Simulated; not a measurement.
The protactinium ion Pa7+ is in [Hg] 6p(1/2: 2, 3/2: 2). Calculated with a radial shooting solver on a logarithmic mesh with Libxc functionals: Dirac Kohn-Sham, PBE, spin-unpolarised, spherical densities, finite nucleus; Fermi nuclear charge, rms radius of each element as measured or else 0.836 A^(1/3) + 0.57 fm. Sub-shells are occupied by j as written (lower j first in brackets). One electron is removed from 6s1/2, 5d5/2, 6p1/2, 6p3/2 in turn, with full relaxation. Which removal costs least, and what does each cost?

Answer. 6p3/2 99.206 eV; 6p1/2 110.82 eV; 6s1/2 130.36 eV; 5d5/2 184.68 eV. The 6p3/2 electron leaves first.

Time and hardware: 5 timed runs behind this needed 0.19 to 0.2 s of wall time each (median 0.19 s), on one thread (processor not recorded).
